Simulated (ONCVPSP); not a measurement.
**Configuration tests for polonium (Po) (ONCV)**

- Element: polonium
- Generator: ONCVPSP 4.0.1
- Type: optimised norm-conserving Vanderbilt (ONCV)
- Functional: LDA (Perdew-Wang 92)
- Relativity: scalar-relativistic
- Frozen core: [Kr] 4d10 4f14 5s2
- Valence charge: 22
- Reference configuration: 5p6 5d10 6s2 6p4
- Partial waves: 6s: rc 1.90 bohr, ncon 5, nbas 10, qcut 3.2 1/bohr, 2 projectors, debl 0.7 Ha; 5p+6p: rc 1.65 bohr, ncon 5, nbas 8, qcut 8.1 1/bohr, 2 projectors; 5d: rc 1.25 bohr, ncon 4, nbas 8, qcut 9.2 1/bohr, 1 projector
- Local potential: polynomial inside 1.10 bohr (lpopt 5, dvloc0 2 Ha)
- Core correction: Teter function, parameters optimised by the program

Energies are relative to the spin-unpolarised reference configuration 5p6 5d10 6s2 6p4; without spin polarisation the order of configurations can differ from experiment.

(1) Give the all-electron excitation energy and the error of the potential for: 5p6 5d10 6s2 6p3; 5p6 5d10 6s2 6p2; 5p6 5d10 6s2 6p1; 5p6 5d10 6s0 6p6.

Levels in the configuration 5p6 5d10 6s0 6p6:

```json
{"level": "5p", "all-electron (eV)": "-109.562", "pseudo (eV)": "-109.233"}
{"level": "5d", "all-electron (eV)": "-36.398", "pseudo (eV)": "-36.303"}
{"level": "6p", "all-electron (eV)": "-7.027", "pseudo (eV)": "-7.024"}
```

Note: ghosts flagged at negative energy: s at -203.1 eV; no localised positive-energy state flagged. A true bound ghost makes a file unfit for plane-wave use.

Answers

(1)

```json
{"valence configuration": "5p6 5d10 6s2 6p3", "charge": "+1", "ΔE all-electron (eV)": "9.427", "error AE − PS (meV)": "-4.6"}
{"valence configuration": "5p6 5d10 6s2 6p2", "charge": "+2", "ΔE all-electron (eV)": "26.706", "error AE − PS (meV)": "-15"}
{"valence configuration": "5p6 5d10 6s2 6p1", "charge": "+3", "ΔE all-electron (eV)": "52.576", "error AE − PS (meV)": "-33"}
{"valence configuration": "5p6 5d10 6s0 6p6", "charge": "0", "ΔE all-electron (eV)": "23.482", "error AE − PS (meV)": "-51"}
```

Timing: the ONCVPSP run behind this took 4.8 s (wall time) on one thread (processor not recorded).
